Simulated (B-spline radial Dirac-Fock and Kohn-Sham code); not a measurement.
**Core-hole lifetimes of Pa⁵⁺**

System: protactinium as Pa⁵⁺, [Xe] 4f14 5d10 6s2 6p6.

These are calculated numbers from an atomic code on a B-spline grid; the model is a relativistic independent-particle model: LDA orbitals of the hole state, radiative multipoles to third order, Auger rates from the Coulomb interaction with a continuum orbital, Dirac-Fock energies.

Partial widths are in eV. Coster-Kronig decay leaves a hole in the same principal shell; its rates are the weakest part of the model, often 1.5 to 2.5 times too large and more for N holes. Holes without an open Auger channel, or with an unreliable SCF state, are not listed.

| hole | radiative | Auger | Coster-Kronig | total | fluorescence yield | lifetime (fs) |
| --- | --- | --- | --- | --- | --- | --- |
| K | 87.0 | 2.02 | 0 | 89.0 | 0.977 | 0.00740 |
| L1 | 2.33 | 2.23 | 11.6 | 16.2 | 0.144 | 0.0408 |
| L2 | 4.01 | 3.11 | 0.850 | 7.97 | 0.503 | 0.0826 |
| L3 | 3.40 | 4.54 | 0 | 7.94 | 0.428 | 0.0829 |
| M1 | 0.109 | 1.61 | 17.6 | 19.3 | 0.00563 | 0.0341 |
| M2 | 0.118 | 1.72 | 12.7 | 14.6 | ? | ? |
| M3 | 0.131 | 2.37 | 8.10 | 10.6 | 0.0124 | 0.0621 |
| M4 | 0.165 | 3.20 | 0.0115 | 3.38 | 0.0488 | 0.195 |
| M5 | 0.153 | 3.42 | 0 | 3.57 | 0.0428 | 0.184 |
| N1 | 0.00614 | 0.407 | 9.69 | 10.1 | 0.000608 | 0.0652 |
| N2 | 0.00766 | 0.444 | 12.8 | 13.2 | 0.000579 | 0.0498 |
| N3 | 0.00546 | 0.502 | 7.58 | 8.09 | 0.000676 | 0.0814 |
| N4 | 0.00374 | 0.605 | 4.76 | 5.37 | 0.000697 | 0.123 |
| N5 | 0.00290 | 0.682 | 5.21 | 5.89 | 0.000492 | 0.112 |
| N6 | 0.000110 | 0.0665 | 0 | 0.0666 | 0.00165 | 9.88 |
| N7 | 0.000100 | 0.0607 | 0 | 0.0608 | 0.00165 | 10.8 |

Task: What are the fluorescence yield and the lifetime of the M2 hole?

Result: The yield is the radiative width over the total, 0.00811, and the lifetime is ħ/Γ = 0.0452 fs.
